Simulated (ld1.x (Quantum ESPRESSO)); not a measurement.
# Building the PAW potential for potassium (PBE, scalar-relativistic).

K, PAW, made with ld1.x (Quantum ESPRESSO) 7.5 (PBE, scalar-relativistic). Core [Ne], reference 3s2 3p6 4s1 4p0. Waves: 3s (bound): rcut 1.80, rcutus 2.25 bohr; 4s (bound): rcut 1.80, rcutus 2.25 bohr; 3p (bound): rcut 2.65, rcutus 2.80 bohr; 4p (bound, empty): rcut 2.65, rcutus 2.80 bohr; 3d channel at 0.15 Ry: rcut 1.90, rcutus 2.60 bohr. Local part: all-electron potential smoothed inside 1.75 bohr (lloc = -1). Core correction: Bessel-smoothed model core inside 2.25 bohr. Augmentation charge: BESSEL, radius 1.60 bohr.

All-electron outer shells of the reference configuration (PBE, scalar-relativistic, ld1.x):

| shell | level (eV) | outermost node (bohr) | outermost maximum (bohr) |
| --- | --- | --- | --- |
| 2s | -353.41 | 0.11 | 0.32 |
| 2p | -280.12 | – | 0.26 |
| 3s | -35.34 | 0.48 | 1.08 |
| 3p | -18.81 | 0.45 | 1.15 |
| 4s | -2.32 | 1.59 | 4.18 |
| 4p | -0.80 | 1.88 | 5.71 |

Calculated quality:

| Property | Result |
| --- | --- |
| Configuration tests | test run stopped at test 3 of 5 (negative rho) |
| Lowest eigenvalue of the overlap operator | -10.57 (p channel); it is negative, so in a basis up to 400 Ry S is not positive definite and the file is unfit for use |

The ghost test of this file was not conclusive. Its overlap operator is not positive definite in a basis up to 400 Ry (lowest eigenvalue p -10.57), so the file is unfit for use: the generalised eigenproblem breaks down once the basis is large enough, and its test numbers describe a broken file.

Generation and tests took about 2.7 s on one core of a shared server CPU.
